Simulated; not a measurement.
Values are calculated unless marked as measured or tabulated.
Question: All-electron atom: the fermium ion Fm89+ in [Ne] 3s1. Code: a radial shooting solver on a logarithmic mesh with Libxc functionals. Model: Dirac Kohn-Sham, B86b exchange with PBE correlation, spin-unpolarised, spherical densities, point nucleus. Some entries of the table are withheld. Estimate them.

orbital  occ.  eigenvalue (eV)  r(max) (bohr)
1s1/2       2        -152374.6       0.006881
2s1/2       2              (1)        0.04215
2p1/2       2              (2)        0.02924
2p3/2       4              (3)        0.03911
3s1/2       1        -15020.04         0.1149

Answer: 
(1) 2s1/2 eigenvalue (eV): -36742.75
(2) 2p1/2 eigenvalue (eV): -35962.11
(3) 2p3/2 eigenvalue (eV): -29928.54

The run behind this needed 0.05 s on one thread (processor not recorded).
